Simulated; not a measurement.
`C[SiH2][AsH2]` + `COBBr` → `CO[AsH2]` + `C[SiH2]BBr`  (redistribution)

Isolated molecules relaxed with PBE0-D4/def2-TZVP; ΔE leaves out vibrations. CCSD(T)/CBS is the MP2 limit (def2-TZVPP, def2-QZVPP) plus CCSD(T) − MP2 in def2-TZVPP, frozen cores. DFT in def2-TZVPP. B3LYP here is the variant with VWN-RPA as its local correlation; programs differ in this. For As, Br outer-core shells are correlated without core-valence functions, which leaves a few kJ/mol of doubt a bond. Scalar relativity is left out up to krypton. Each species was taken in one conformer, which may not be the lowest.

Is it downhill or uphill in electronic energy at CCSD(T)/CBS, and by how much? (Estimate.)

The program gave: Uphill: ΔE = +217.1 kJ/mol.

What do these levels give: ωB97M-V, B2PLYP, PBE, r2SCAN, PBE0, B3LYP, HF/def2-TZVPP, SCS-MP2/def2-TZVPP, CCSD/def2-TZVPP, CCSD(T)/def2-TZVPP, HF/def2-QZVPP, SCS-MP2/def2-QZVPP? (Estimate.)

Computed: ωB97M-V 218.5, B2PLYP 218.0, PBE 213.4, r2SCAN 220.5, PBE0 220.3, B3LYP 216.7, HF/def2-TZVPP 219.7, SCS-MP2/def2-TZVPP 216.0, CCSD/def2-TZVPP 216.0, CCSD(T)/def2-TZVPP 215.0, HF/def2-QZVPP 218.9, SCS-MP2/def2-QZVPP 216.8 kJ/mol.

Largest T1 diagnostic among the species: 0.012.

From PBE to PBE0 (25 % exact exchange), in def2-TZVPP and without D4, ΔE moves by +6.9 kJ/mol.

Wall times of runs on species here (8 to 10 atoms): PBE0-D4/def2-TZVPP single point (4 runs), 1.4 to 3.7 s each on 2 to 4 threads; PBE0-D4/def2-TZVP vibrational analysis (3 runs), 51 s to 2.7 min each on 2 threads. They ran on Arm Neoverse V2 or Intel Xeon at 2.6 GHz (where recorded). Some hosts were shared with other jobs. The program was a development build.
